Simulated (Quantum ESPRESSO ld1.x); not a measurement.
The numbers below are computed, except where a source is named.
The fermium ion Fm90+, 10 electrons, occupied as [Ne]. Level of theory: Dirac Kohn-Sham, PBEsol, spin-unpolarised, spherical densities, point nucleus (ld1.x of Quantum ESPRESSO 7.5).

Normalised radial functions P(r) = r R(r) (large component), r in bohr:

| r | 1s1/2 | 3p1/2 |
|---|---|---|
| 0.0007669 | 3.0017 | 0.1477 |
| 0.0009518 | 3.4156 | 0.1757 |
| 0.001181 | 3.8694 | 0.2099 |
| 0.001454 | 4.3408 | 0.2502 |
| 0.001805 | 4.8588 | 0.3018 |
| 0.00224 | 5.3931 | 0.3658 |
| 0.002758 | 5.9048 | 0.4420 |
| 0.003423 | 6.4064 | 0.5399 |
| 0.004249 | 6.8411 | 0.6608 |
| 0.005231 | 7.1533 | 0.8026 |
| 0.006492 | 7.3160 | 0.9787 |
| 0.008057 | 7.2606 | 1.1841 |
| 0.00992 | 6.9587 | 1.4040 |
| 0.01231 | 6.3644 | 1.6403 |
| 0.01528 | 5.4990 | 1.8546 |
| 0.01881 | 4.4698 | 1.9937 |
| 0.02335 | 3.3096 | 1.9993 |
| 0.02898 | 2.2008 | 1.7779 |
| 0.03568 | 1.3104 | 1.2747 |
| 0.04428 | 0.6510 | 0.4165 |
| 0.05496 | 0.2639 | -0.7205 |
| 0.06767 | 0.0873 | -1.8882 |
| 0.08398 | 0.0204 | -2.8570 |
| 0.1042 | 0.0032 | -3.2463 |
| 0.1283 | 0.0004 | -2.9371 |
| 0.1593 | 0.0000 | -2.0863 |
| 0.1977 | 0.0000 | -1.1269 |
| 0.2434 | 0.0000 | -0.4590 |
| 0.302 | 0.0000 | -0.1232 |
| 0.3749 | 0.0000 | -0.0206 |

1s1/2: eigenvalue -152636 eV, 0 radial nodes, <r> = 0.0120 bohr, 90 % of the charge inside 0.0224 bohr. 3p1/2 (empty): eigenvalue -14939.0 eV, 1 radial node at r = 0.0482 bohr, <r> = 0.111 bohr, 90 % of the charge inside 0.167 bohr.

Time and hardware: the calculation behind this needed 0.61 s on one thread (processor not recorded).
